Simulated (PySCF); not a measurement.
Compound: Cu(CNMe)(SMe), C₃H₆CuNS (singlet state).
SMILES: `C[N+]#[C-]->[Cu][S]C`

The closed-shell ground state was solved at several levels (PySCF, density fitting, gas phase, non-relativistic). Geometry: PBE0-D3(BJ)/def2-SVP; no solvent, vibrations or thermal averaging.

```tsv
level	basis functions	HOMO (eV)	LUMO (eV)	gap (eV)	dipole (D)
B3LYP/pcSseg-1 (pcSseg-2 on Cu)	195	-4.84	-1.25	3.59	9.34
wB97X-D/def2-SVPD	189	-6.93	0.42	7.35	9.94
PBE0/pcSseg-1 (pcSseg-2 on Cu)	195	-5.06	-1.04	4.02	9.57
```

(1) What might PBE/pcSseg-1 (pcSseg-2 on Cu) (195 basis functions) give for the same quantities?

(2) Over all these levels, which gives the widest orbital gap and which the narrowest?

(3) In the pcSseg-1 (pcSseg-2 on Cu) basis, how does the gap go with the fixed share of exact exchange?

(4) How far do the dipole and the HOMO energy spread over the levels?

## Answers

(1) HOMO -4.10 eV, LUMO -1.91 eV, gap 2.19 eV, dipole 8.58 D.

(2) wB97X-D/def2-SVPD (range-separated hybrid) has the widest, 7.35 eV, and PBE/pcSseg-1 (pcSseg-2 on Cu) (GGA) the narrowest, 2.19 eV. Functional and basis both differ between the two, so the spread mixes both effects.

(3) PBE (0 %) 2.19 eV; B3LYP (20 %) 3.59 eV; PBE0 (25 %) 4.02 eV. Each rise in the share widens the gap here.

(4) The dipole runs from 8.58 to 9.94 D (mean 9.36 D) and the HOMO from -6.93 to -4.10 eV.

Wall time of the runs with 12 atoms in the input: B3LYP/pcSseg-1 Cu:pcSseg-2 NMR shielding, 27 s; PBE0/pcSseg-1 Cu:pcSseg-2 NMR shielding, 41 s; PBE/pcSseg-1 Cu:pcSseg-2 NMR shielding, 43 s; TDDFT wB97X-D/def2-SVPD, 55 s. They ran on one thread of Arm Neoverse V1. The times give a sense of scale, and aren't a controlled comparison. The hosts were shared, so the times are rough.
